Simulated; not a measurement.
Geometry optimisation, DFT PBE, scalar-relativistic, plane waves, PAW.

input.yaml

```yaml
crystal:
  lattice:
    - [0.0, 5.43, 5.43]
    - [5.43, 0.0, 5.43]
    - [5.43, 5.43, 0.0]
  atoms:
    - { symbol: Si, position: [0.0, 0.0, 0.0] }
    - { symbol: Si, position: [0.125, 0.125, 0.125] }
    - { symbol: Si, position: [0.0, 0.0, 0.5] }
    - { symbol: Si, position: [0.125, 0.125, 0.625] }
    - { symbol: Si, position: [0.0, 0.5, 0.0] }
    - { symbol: Si, position: [0.125, 0.625, 0.125] }
    - { symbol: Si, position: [0.0, 0.5, 0.5] }
    - { symbol: Si, position: [0.125, 0.625, 0.625] }
    - { symbol: Si, position: [0.5, 0.0, 0.0] }
    - { symbol: Si, position: [0.625, 0.125, 0.125] }
    - { symbol: Si, position: [0.5, 0.0, 0.5] }
    - { symbol: Si, position: [0.625, 0.125, 0.625] }
    - { symbol: Si, position: [0.5, 0.5, 0.0] }
    - { symbol: Si, position: [0.625, 0.625, 0.125] }
    - { symbol: Si, position: [0.5, 0.5, 0.5] }
    - { symbol: Si, position: [0.625, 0.625, 0.625] }
    - { symbol: Si, position: [0.5593424, 0.8244704, 0.8147855] }
basis:
  ecutwfc: 420.0
kpoints:
  mp_grid: { grid: [2, 2, 2] }
hamiltonian:
  xc: pbe
  pseudopotentials: { kind: paw, paw: { folder: soft_1 } }
scf:
  occupations: { method: gaussian, width: 0.05 }
  lower_state_search: "off"
relax:
  f_tol: 0.03
  max_steps: 60
  adjacent_minimum: "off"
```

Run as:

```bash
$ dft run input.yaml --threads 1 --pin off --max-ram 3072MiB --backend cpu --events-out ev --progress --plain --runs-dir out
```

Task: Where does it end, and by what steps?

Result: It converged. Limits of this set-up: coarse k mesh. After 14 steps the energy has fallen by 1.086 eV; Si1 moved furthest, 0.47 Å. Joined: Si1–Si17 (3.51 → 2.60 Å).

| step | energy less start (eV) | largest force component (eV/Å) | accepted |
| --- | --- | --- | --- |
| 0 | 0.0000 | 3.015 | yes |
| 1 | -0.7778 | 1.274 | yes |
| 2 | -1.0312 | 0.154 | yes |
| 3 | -1.0501 | 0.109 | yes |
| 4 | -1.0546 | 0.033 | yes |
| 5 | -1.0605 | 0.139 | yes |
| 6 | -1.0498 | 0.247 | no |
| 7 | -1.0703 | 0.105 | yes |
| 8 | -1.0799 | 0.067 | yes |
| 9 | -1.0762 | 0.160 | no |
| 10 | -1.0845 | 0.060 | yes |
| 11 | -1.0753 | 0.115 | no |
| 12 | -1.0849 | 0.033 | yes |
| 13 | -1.0840 | 0.035 | no |
| 14 | -1.0856 | 0.009 | yes |

```xyz
17
Lattice="0.0000 5.4300 5.4300 5.4300 0.0000 5.4300 5.4300 5.4300 0.0000" Properties=species:S:1:pos:R:3
Si -0.270 0.274 0.277
Si 1.431 1.418 1.419
Si 2.757 2.677 -0.026
Si 4.016 4.003 1.420
Si 2.757 -0.028 2.680
Si 4.016 1.418 4.007
Si 5.462 2.677 2.680
Si 6.879 3.985 3.988
Si 0.198 2.832 2.837
Si 1.110 4.325 4.327
Si 2.601 5.237 2.836
Si 4.121 6.742 4.090
Si 2.602 2.835 5.241
Si 4.122 4.086 6.747
Si 5.531 5.334 5.338
Si 6.779 6.744 6.746
Si 9.092 7.204 7.208
```

Time of the run: 61 s on 1 thread of Arm Neoverse V2, with other jobs on the host, peak memory 0.49 GiB.
